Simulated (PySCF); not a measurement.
Intended: CHO₃, charge -1, singlet, at a GFN2-xTB geometry, WB97X/cc-pVDZ in PySCF.

Here is a job for PySCF.
```python
from pyscf import gto, scf, dft

mol = gto.Mole()
mol.atom = '''
    O     1.13847417   -0.58598437    0.06669503
    C    -0.17237621    0.04478309   -0.01105680
    O    -0.12731635    1.27280911    0.01887691
    O    -1.10242552   -0.73858361   -0.09307247
    H     1.76439884    0.14537240    0.12634501
'''
mol.basis = 'cc-pvdz'
mol.charge = -1
mol.verbose = 4
mol.build()

mf = dft.RKS(mol)
mf.xc = 'wb97x'
mf.omega = 0
mf.kernel()
```

It wrote (shortened):

```
PySCF version 2.14.0

[INPUT] verbose = 4
[INPUT] num. atoms = 5
[INPUT] num. electrons = 32
[INPUT] charge = -1
[INPUT] spin (= nelec alpha-beta = 2S) = 0
[INPUT] symmetry False subgroup None
[INPUT] Mole.unit = angstrom
[INPUT] Symbol           X                Y                Z      unit          X                Y                Z       unit  Magmom
[INPUT]  1 O      1.138474170000  -0.585984370000   0.066695030000 AA    2.151404381192  -1.107349972576   0.126035340570 Bohr   0.0
[INPUT]  2 C     -0.172376210000   0.044783090000  -0.011056800000 AA   -0.325743827291   0.084627775112  -0.020894323814 Bohr   0.0
[INPUT]  3 O     -0.127316350000   1.272809110000   0.018876910000 AA   -0.240593032679   2.405260626751   0.035672189978 Bohr   0.0
[INPUT]  4 O     -1.102425520000  -0.738583610000  -0.093072470000 AA   -2.083282305531  -1.395720742993  -0.175881478037 Bohr   0.0
[INPUT]  5 H      1.764398840000   0.145372400000   0.126345010000 AA    3.334230582100   0.274714022071   0.238757466105 Bohr   0.0

nuclear repulsion = 113.519950803472
number of shells = 23
number of NR pGTOs = 111
number of NR cGTOs = 61
basis = cc-pvdz
ecp = {}

******** <class 'pyscf.dft.rks.RKS'> ********
method = RKS
initial guess = minao
damping factor = 0
level_shift factor = 0
DIIS = <class 'pyscf.scf.diis.CDIIS'>
diis_start_cycle = 1
diis_space = 8
diis_damp = 0
SCF conv_tol = 1e-09
SCF conv_tol_grad = None
SCF max_cycles = 50
direct_scf = True
direct_scf_tol = 1e-13
XC library pyscf.dft.libxc version 7.1.2
    S. Lehtola, C. Steigemann, M. J. T. Oliveira, and M. A. L. Marques,  SoftwareX 7, 1–5 (2018)
XC functionals = wb97x
    J.-D. Chai and M. Head-Gordon,  J. Chem. Phys. 128, 084106 (2008)
radial grids:
    Treutler-Ahlrichs [JCP 102, 346 (1995); DOI:10.1063/1.469408] (M4) radial grids

becke partition: Becke, JCP 88, 2547 (1988); DOI:10.1063/1.454033
pruning grids: <function nwchem_prune>
grids dens level: 3
symmetrized grids: False
atomic radii adjust function: <function treutler_atomic_radii_adjust>
small_rho_cutoff = 0
Set gradient conv threshold to 3.16228e-05
Initial guess from minao.
tot grids = 66176
init E= -285.895103608884
  HOMO = -0.943022935985229  LUMO = -0.273408489789357  gap/eV = 18.22114
cycle= 1 E= -286.020019500483  delta_E= -0.125  |g|= 1.38  |ddm|= 2.67
  HOMO = -0.340282281426552  LUMO = 0.257340464781808  gap/eV = 16.26214
cycle= 2 E= -286.314318301795  delta_E= -0.294  |g|= 0.642  |ddm|= 1.27
  HOMO = -0.466125149645643  LUMO = 0.295892987522683  gap/eV = 20.73557
cycle= 3 E= -286.389675451374  delta_E= -0.0754  |g|= 0.0716  |ddm|= 0.416
  HOMO = -0.476835083864789  LUMO = 0.281051055596806  gap/eV = 20.62313
cycle= 4 E= -286.391148544293  delta_E= -0.00147  |g|= 0.0225  |ddm|= 0.0665
  HOMO = -0.475889165663516  LUMO = 0.285758605724632  gap/eV = 20.72549
cycle= 5 E= -286.39137135831  delta_E= -0.000223  |g|= 0.00684  |ddm|= 0.0288
  HOMO = -0.474044191803118  LUMO = 0.286917371363502  gap/eV = 20.70682
cycle= 6 E= -286.391389685878  delta_E= -1.83e-05  |g|= 0.00203  |ddm|= 0.00744
  HOMO = -0.474457936744749  LUMO = 0.286555632571815  gap/eV = 20.70823
cycle= 7 E= -286.391391907926  delta_E= -2.22e-06  |g|= 0.000375  |ddm|= 0.00314
  HOMO = -0.47447603334536  LUMO = 0.286605191976634  gap/eV = 20.71008
cycle= 8 E= -286.391391981795  delta_E= -7.39e-08  |g|= 7.43e-05  |ddm|= 0.000581
  HOMO = -0.474480048375887  LUMO = 0.286605683178913  gap/eV = 20.71020
cycle= 9 E= -286.391391984693  delta_E= -2.9e-09  |g|= 2.83e-05  |ddm|= 9.9e-05
  HOMO = -0.474484383841835  LUMO = 0.286605280326098  gap/eV = 20.71030
cycle= 10 E= -286.391391985096  delta_E= -4.03e-10  |g|= 1.42e-05  |ddm|= 3.3e-05
  HOMO = -0.474485184200888  LUMO = 0.286605201418931  gap/eV = 20.71032
Extra cycle  E= -286.391391985184  delta_E= -8.8e-11  |g|= 6.91e-06  |ddm|= 1.47e-05
converged SCF energy = -286.391391985184
```

**Question.** Diagnose this run.

**Answer.** mf.omega = 0 was set on a range-separated functional. The run ends without an error, but with the wrong result: -286.39139 Eh against -264.38594 Eh for the correct input (-22.01 Eh). Mend: drop the line.
```diff
 mf.xc = 'wb97x'
-mf.omega = 0
 mf.kernel()
```
